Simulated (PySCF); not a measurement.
CBrF3: calculation against experiment

**What was measured.**

From NIST CCCBDB Release 22 (SRD 101), experimental polarizabilities, for the gas: mean polarisability 5.65 Å³.

Wang, Chong, Molecules 2025, 30, 2887 (The role of exchange energy in modeling core-electron binding energies of strongly polar bonds) lists, for the gas: C 1s binding energy of C2 299.74 eV.

The results are set against them at the end.

Compound: CBrF3.
Numbering: `[F:1][C:2]([F:3])([F:4])[Br:5]`

Geometry (PBE0-D3(BJ)/def2-TZVP, Å), atoms numbered from 1 in this order:
```xyz
5
CBrF3 angstrom
F     -1.3388   -0.1691   -0.3038
C     -0.0746    0.0869   -0.0201
F     -0.0249    0.8252    1.0737
F      0.4572    0.7685   -1.0190
Br     0.8930   -1.5630    0.2458
```

The PySCF runs (gas phase, on this PBE0-D3(BJ)/def2-TZVP geometry; non-relativistic but for the core-level run):

```
                                                                          level                                                                                         job  basis functions  wall time
                                                          CAM-B3LYP/aug-cc-pVTZ                          10 singlets by full TDDFT, 4 Tamm–Dancoff triplets, polarisability              243       36 s
                                                               PBE0/aug-cc-pVTZ  10 singlets by full TDDFT, 4 Tamm–Dancoff triplets, polarisability, dynamic polarisability              243       34 s
                                                            wB97X-D/aug-cc-pVTZ               10 singlets by full TDDFT, 4 Tamm–Dancoff triplets, polarisability, ΔSCF ions              243       57 s
delta-SCF UKS SCAN, pcX-3 on the ionised atom, pcseg-2 elsewhere, spin-free X2C                                                               ΔSCF core ionisation, 2 holes              217       16 s
```

Hardware: one thread of an Intel Xeon Platinum 8259CL at 2.50 GHz, no GPU (shared host).

**Comparison with experiment**

**Mean polarisability.** Measured: 5.65 Å³ (NIST CCCBDB Release 22 (SRD 101), experimental polarizabilities).

| level | computed (Å³) | computed − measured (Å³) | % (from the printed values) |
| --- | --- | --- | --- |
| CAM-B3LYP/aug-cc-pVTZ | 5.69 | +0.04 | +1 |
| PBE0/aug-cc-pVTZ | 5.69 | +0.04 | +1 |
| wB97X-D/aug-cc-pVTZ | 5.71 | +0.06 | +1 |

All 3 levels lie above the measurement. The computed values are static and purely electronic, with core orbitals frozen in the response (1 au = 0.148185 Å³). The table of measured values doesn't say here whether a value is static or optical, or holds a vibrational part.

**Core binding energies.** Delta-SCF UKS SCAN, pcX-3 on the ionised atom, pcseg-2 elsewhere, spin-free X2C in PySCF.

```tsv
level and atom	computed (eV)	measured (eV)	computed − measured (eV)
C 1s, C2	299.60	299.74	-0.14
```

Sources, in the order of the opening: Wang, Chong, Molecules 2025, 30, 2887 (The role of exchange energy in modeling core-electron binding energies of strongly polar bonds). The computed values are vertical, without vibrational structure; measured positions hang on the energy calibration. 

No measured geometry was used, and the causes of the misses weren't examined.
